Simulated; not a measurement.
The gradient vanishes at this geometry of C3H4Si (point group C2v).

```xyz
8

C      1.9302    -0.1385     0.0153
C     -1.3440     0.7745    -0.0460
C     -1.4414    -0.5748     0.0240
Si     0.2460    -0.0177     0.0019
H      2.5510     0.7460    -0.0278
H      2.4177    -1.1025     0.0669
H     -2.0777     1.5712    -0.0907
H     -2.2818    -1.2585     0.0563
```
Charge 0, spin multiplicity 1.

Q: Minimum or saddle, according to PBE0/def2-TZVP, restricted?

A: Minimum. Harmonic wavenumbers (cm⁻¹): 165, 212, 476, 553, 679, 699 (the lowest ones). Another start of this set ends 6.68 kcal/mol lower at this level (C#C[SiH]=C; Cs).
